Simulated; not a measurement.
V(CO)6 (VC6O6), relaxed as a doublet with UKS PBE-D4/def2-SVP, starting from the GFN2-xTB geometry. Force threshold 0.03 eV/Å.

Start:

Cartesian coordinates in Å:
```
V 0.0057 -0.0014 0.0023
C 0.9296 -1.5752 0.3806
O 1.4880 -2.5448 0.5972
C -0.9271 1.5645 -0.3815
O -1.5041 2.5206 -0.6097
C 0.3337 0.6480 1.7180
O 0.5263 1.0612 2.7626
C -0.3303 -0.6414 -1.7145
O -0.5391 -1.0387 -2.7622
C -1.5768 -0.7855 0.5948
O -2.5480 -1.2625 0.9530
C 1.5874 0.7860 -0.5904
O 2.5548 1.2692 -0.9504
```

| step | energy (eV) | largest force component (eV/Å) | SCF passes |
| --- | --- | --- | --- |
| 1 | -44150.7333 | 2.358 | 31 |
| 2 | -44151.6184 | 1.038 | 32 |
| 3 | -44151.7730 | 0.252 | 32 |
| 4 | -44151.7769 | 0.010 | 27 |

Force components are those of the run's own axes.

End:

Cartesian coordinates in Å:
```
V 0.002 -0.001 0.001
C 1.037 -1.666 0.329
O 1.642 -2.637 0.506
C -1.038 1.661 -0.330
O -1.649 2.627 -0.511
C 0.383 0.768 1.795
O 0.604 1.229 2.833
C -0.381 -0.763 -1.795
O -0.607 -1.218 -2.835
C -1.730 -0.803 0.557
O -2.744 -1.266 0.871
C 1.734 0.802 -0.554
O 2.747 1.266 -0.867
```

By distances, no bond broke or formed. The bond that changes most is V1–C10, from 1.86 to 1.99 Å (atoms count from 1).

No frequencies were taken in this run, so the end may be a saddle point.

Run time 14 s (4 threads of Intel Xeon Platinum 8375C on a shared host).
